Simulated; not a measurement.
Species: Md45+. Configuration: [Kr] 4d10 4f10.

All-electron calculation, scalar-relativistic Kohn-Sham, SCAN, spin-polarised, spherical densities, finite nucleus; open shells are filled with parallel spins first (spin-orbit coupling, left out, can overturn this in heavy ions); meta-GGA in the generalised Kohn-Sham scheme; Fermi nuclear charge, rms radius 5.89 fm (estimated from 0.836 A^(1/3) + 0.57 fm). Program: a radial shooting solver on a logarithmic mesh with Libxc functionals.

Energy parts (hartree):
part                       energy
total                 -34410.8289
kinetic                42526.9088
electron-nucleus      -84957.5369
Hartree                 8506.4132
exchange-correlation    -486.6139

Orbitals (lengths in bohr, moments of r in powers of bohr; <r^-3> diverges for s and p1/2; r(max) is where P^2 peaks):
orbital,occ.,eigenvalue (hartree),r(max),<1/r>,<r^-3>,<r^4>
1s up,1,-5446.930,0.006773,146.8,-,1.171e-07
1s down,1,-5446.930,0.006773,146.8,-,1.171e-07
2s up,1,-1112.825,0.04151,34.70,-,0.00001521
2s down,1,-1112.807,0.04150,34.70,-,0.00001521
2p up,3,-903.6097,0.03658,27.28,71570,0.00001544
2p down,3,-903.5924,0.03658,27.29,71580,0.00001543
3s up,1,-338.5458,0.1182,12.69,-,0.0005278
3s down,1,-338.3262,0.1181,12.70,-,0.0005266
3p up,3,-281.3600,0.1233,10.65,18180,0.0006793
3p down,3,-281.0939,0.1232,10.66,18210,0.0006775
3d up,5,-238.9301,0.1014,9.749,1833,0.0005298
3d down,5,-238.6962,0.1013,9.757,1836,0.0005279
4s up,1,-135.7707,0.2592,5.703,-,0.009253
4s down,1,-135.3312,0.2593,5.694,-,0.009292
4p up,3,-116.4136,0.2797,4.937,5407,0.01285
4p down,3,-116.0104,0.2799,4.928,5384,0.01291
4d up,5,-99.81366,0.2795,4.506,523.4,0.01451
4d down,5,-99.40652,0.2798,4.496,520.7,0.01461
4f up,7,-84.00432,0.2340,4.206,126.4,0.01208
4f down,3,-83.52454,0.2341,4.199,126.0,0.01222

The highest occupied level is 4f down at -2272.8 eV. Summed over all electrons, <r^2> = 2.954 bohr^2, which gives a Langevin (diamagnetic) susceptibility term of -2.34 x 10^-6 cm^3/mol. The density falls to 0.001 e/bohr^3 at r = 0.90 bohr. For comparison, the ionisation energy in NIST's Atomic Spectra Database is 2200 eV (theoretical). In exact Kohn-Sham theory the highest level is minus the ionisation energy, but local and semilocal functionals leave it too shallow, through self-interaction and a potential that decays too fast; potentials with the right tail come closer.

The run behind this took 0.21 s of wall time on one thread (processor not recorded).
